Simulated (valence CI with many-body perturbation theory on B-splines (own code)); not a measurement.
E1 line list for Og¹⁰³⁺

Method: relativistic CI+MBPT: five valence electrons over a frozen Dirac-Fock core [Ne], a basis of 11 s, 11 p, 10 d, 8 f, 5 g, 2 h functions for each j, with the one-electron correlation potential Σ1, the two-electron term Σ2, the three-electron term Σ3, Breit, model QED; selected CI, second order for the rest, scaled by the run's own slope (own B-spline code, finite nucleus).

The last digits are not significant, and no measured levels were compared; by estimate large intervals hold to a few tenths of a per cent, small ones and those within an open d or f shell to about a per cent. Among the levels kept, up to 4400 cm⁻¹ of a level comes from second order outside the variational space, and about a tenth of that is noise between levels of different J, which matters for small intervals. The start configuration was taken from a lighter ion of the sequence.

Lines 1 to 50 of 600 in falling wavelength, among levels below 78136 × 10³ cm⁻¹, chosen from the strongest by gf and those to the six lowest levels. Wavelengths and rates use the calculated energies. Electric multipoles are in the length gauge, E1 and E2 with the static RPA response of the core. Weak lines are less certain than strong ones. Lines between different terms over intervals too small for the method are left out, as are lines whose strength nearly cancels. Where a level lies close to another of its J and parity, the split of strength between their lines is uncertain. The highest levels of a list are the least certain.

Levels are named by their leading jj configuration (3d3/2^4 stands for four electrons in 3d with j = 3/2), which in mixed levels can hold well under half, so a name can repeat and another be missing. Letters in brackets count levels of one name in rising energy.

```csv
λ vac (Å),Upper,Lower,A (s⁻¹),log gf,Branch %
86.35,(3s^2 3p1/2^2 4p1/2) J=1/2,(3s^2 3p1/2^2 4s) J=1/2,3.03e+10,-1.17,0.0
51.71,(3s 3p1/2 3p3/2 3d3/2^2) J=9/2,(3s^2 3p3/2 3d3/2^2) J=7/2,1.20e+10,-1.32,0.0
51.61,(3s^2 3p1/2^2 4f7/2) J=7/2,(3s^2 3p1/2^2 4d5/2) J=5/2,1.41e+11,-0.35,0.0
45.93,(3s 3p1/2^2 3d3/2 3d5/2) J=9/2,(3s^2 3p1/2 3d3/2 3d5/2) J=7/2 [b],2.15e+10,-1.17,0.4
44.78,(3s 3p1/2^2 3p3/2 3d3/2) J=7/2,(3s^2 3p1/2 3p3/2 3d3/2) J=5/2 [b],1.88e+10,-1.35,3.2
43.73,(3s 3p1/2 3p3/2^2 3d3/2) J=9/2,(3s^2 3p3/2^2 3d3/2) J=7/2,2.53e+10,-1.14,0.0
41.96,(3s 3p1/2 3p3/2 3d3/2^2) J=7/2 [b],(3s^2 3p3/2 3d3/2^2) J=7/2,2.20e+10,-1.33,0.0
41.63,(3p1/2^2 3p3/2^2 3d3/2) J=7/2,(3s 3p1/2 3p3/2^2 3d3/2) J=5/2 [e],2.17e+10,-1.35,0.0
39.49,(3s 3p1/2 3p3/2^2 3d5/2) J=11/2,(3s^2 3p3/2^2 3d5/2) J=9/2,4.14e+10,-0.93,0.1
39.25,(3s 3p1/2^2 3p3/2 3d5/2) J=9/2,(3s^2 3p1/2 3p3/2 3d5/2) J=9/2,2.62e+10,-1.22,27.5
38.78,(3s 3p1/2 3p3/2^2 3d5/2) J=9/2 [b],(3s^2 3p3/2^2 3d5/2) J=7/2,4.21e+10,-1.02,0.1
38.46,(3s 3p1/2^2 3p3/2^2) J=5/2,(3s^2 3p1/2 3p3/2^2) J=5/2,2.48e+10,-1.48,0.1
37.90,(3s 3p1/2^2 3p3/2 3d5/2) J=7/2 [a],(3s^2 3p1/2 3p3/2 3d5/2) J=5/2 [b],3.08e+10,-1.28,0.4
37.83,(3s 3p1/2 3p3/2^2 3d5/2) J=7/2 [e],(3s^2 3p3/2^2 3d5/2) J=5/2 [b],4.99e+10,-1.07,0.0
37.76,(3s 3p1/2^2 3d5/2^2) J=9/2,(3s^2 3p1/2 3d5/2^2) J=9/2,3.72e+10,-1.10,0.4
37.62,(3s 3p1/2 3p3/2^3) J=5/2,(3s^2 3p3/2^3) J=3/2,4.53e+10,-1.24,0.0
37.08,(3s 3p1/2^2 3p3/2 3d5/2) J=9/2,(3s^2 3p1/2 3p3/2 3d5/2) J=7/2 [a],5.41e+10,-0.95,56.6
36.80,(3s 3p1/2^2 3d5/2^2) J=9/2,(3s^2 3p1/2 3d5/2^2) J=7/2,6.71e+10,-0.87,0.7
36.67,(3s 3p1/2^2 3p3/2^2) J=5/2,(3s^2 3p1/2 3p3/2^2) J=3/2,4.29e+10,-1.28,0.1
36.65,(3s 3p1/2^2 3p3/2 3d5/2) J=5/2 [a],(3s^2 3p1/2 3p3/2 3d5/2) J=5/2 [a],3.87e+10,-1.33,0.1
36.51,(3s 3p1/2 3p3/2^2 3d3/2) J=5/2 [c],(3s^2 3p3/2^2 3d3/2) J=5/2,4.76e+10,-1.24,0.0
36.47,(3s 3p1/2^2 3d5/2^2) J=5/2,(3s^2 3p1/2 3d5/2^2) J=5/2,5.03e+10,-1.22,0.5
36.24,(3p1/2^2 3p3/2^2 3d3/2) J=7/2,(3s 3p1/2 3p3/2^2 3d3/2) J=7/2 [c],3.59e+10,-1.25,0.0
36.12,(3s 3p1/2^2 3p3/2 3d3/2) J=5/2 [a],(3s^2 3p1/2 3p3/2 3d3/2) J=5/2 [a],3.91e+10,-1.34,3.2
35.98,(3s 3p1/2^2 3d3/2^2) J=5/2,(3s^2 3p1/2 3d3/2^2) J=5/2,4.27e+10,-1.30,5.5
35.97,(3s 3p1/2^2 3d5/2^2) J=5/2,(3s^2 3p1/2 3d5/2^2) J=3/2,6.01e+10,-1.16,0.6
35.97,(3s 3p1/2^2 3p3/2 3d5/2) J=5/2 [a],(3s^2 3p1/2 3p3/2 3d5/2) J=3/2 [a],5.28e+10,-1.21,0.2
35.95,(3s 3p1/2^2 3p3/2 3d3/2) J=7/2,(3s^2 3p1/2 3p3/2 3d3/2) J=7/2,4.00e+10,-1.21,6.9
35.90,(3s 3p1/2 3p3/2^2 3d5/2) J=7/2 [d],(3s^2 3p3/2^2 3d5/2) J=5/2 [a],3.40e+10,-1.28,0.0
35.83,(3s 3p1/2 3p3/2^2 3d3/2) J=7/2 [c],(3s^2 3p3/2^2 3d3/2) J=7/2,5.20e+10,-1.10,0.0
35.78,(3s 3p1/2^2 3d3/2 3d5/2) J=7/2 [a],(3s^2 3p1/2 3d3/2 3d5/2) J=7/2 [a],4.79e+10,-1.13,1.0
35.61,(3s 3p1/2^2 3p3/2^2) J=1/2,(3s^2 3p1/2 3p3/2^2) J=1/2,8.23e+10,-1.50,0.1
35.25,(3s 3p1/2^2 3d5/2^2) J=1/2,(3s^2 3p1/2 3d5/2^2) J=1/2,1.17e+11,-1.36,1.0
35.07,(3s 3p1/2^2 3d3/2 3d5/2) J=9/2,(3s^2 3p1/2 3d3/2 3d5/2) J=9/2,4.90e+10,-1.04,1.0
34.92,(3p1/2^2 3p3/2^2 3d3/2) J=5/2,(3s 3p1/2 3p3/2^2 3d3/2) J=5/2 [c],5.46e+10,-1.22,0.0
34.92,(3s 3p1/2^2 3p3/2 3d5/2) J=3/2 [b],(3s^2 3p1/2 3p3/2 3d5/2) J=3/2 [b],6.08e+10,-1.35,0.1
34.68,(3s 3p1/2 3p3/2^2 3d5/2) J=5/2 [e],(3s^2 3p3/2^2 3d5/2) J=5/2 [a],4.23e+10,-1.34,0.0
34.36,(3s 3p1/2^2 3d3/2 3d5/2) J=7/2 [a],(3s 3p1/2^2 3p3/2 3d5/2) J=5/2 [b],3.30e+10,-1.33,0.7
34.26,(3s 3p1/2^2 3p3/2 3d5/2) J=3/2 [a],(3s^2 3p1/2 3p3/2 3d5/2) J=5/2 [a],7.44e+10,-1.28,0.3
34.18,(3s 3p1/2 3p3/2^2 3d5/2) J=7/2 [b],(3s^2 3p3/2^2 3d5/2) J=7/2,4.25e+10,-1.23,0.0
34.03,(3s 3p1/2 3p3/2^2 3d5/2) J=5/2 [f],(3s^2 3p3/2^2 3d5/2) J=5/2 [b],4.94e+10,-1.29,0.0
33.97,(3s 3p1/2^2 3d5/2^2) J=3/2,(3s^2 3p1/2 3d5/2^2) J=5/2,9.83e+10,-1.17,0.9
33.69,(3p1/2^2 3p3/2^2 3d3/2) J=3/2,(3s 3p1/2 3p3/2^2 3d3/2) J=5/2 [d],6.90e+10,-1.33,0.0
33.63,(3s 3p1/2^2 3p3/2 3d5/2) J=5/2 [b],(3s^2 3p1/2 3p3/2 3d5/2) J=7/2 [b],6.61e+10,-1.17,0.1
33.53,(3s 3p1/2^2 3p3/2^2) J=3/2,(3s^2 3p1/2 3p3/2^2) J=5/2,7.03e+10,-1.32,0.1
33.32,(3s 3p1/2^2 3d3/2 3d5/2) J=7/2 [b],(3s^2 3p1/2 3d3/2 3d5/2) J=9/2,9.03e+10,-0.92,1.6
33.30,(3s 3p1/2^2 3d5/2^2) J=7/2,(3s^2 3p1/2 3d5/2^2) J=9/2,9.75e+10,-0.89,1.0
33.12,(3s^2 3p1/2 3p3/2 3d3/2) J=3/2 [a],(3s^2 3p1/2 3p3/2^2) J=1/2,9.79e+09,-2.19,0.0
33.05,(3s^2 3p1/2 3p3/2 3d3/2) J=1/2 [a],(3s^2 3p1/2 3p3/2^2) J=1/2,2.00e+10,-2.18,3.5
32.97,(3s 3p1/2^2 3d3/2^2) J=3/2,(3s 3p1/2^2 3p3/2 3d3/2) J=5/2 [b],8.91e+10,-1.24,24.8
```

(1) How does gf follow from A for the line at 38.78 Å?

Results:

(1) gf = 1.4992 × (2J+1)_upper × A / σ², with σ = 2578858 cm⁻¹ and 2J+1 = 10: gf = 0.0949.

The calculation behind this needed 3 min of wall time on one thread of Arm Neoverse V1. The host was shared with other jobs.
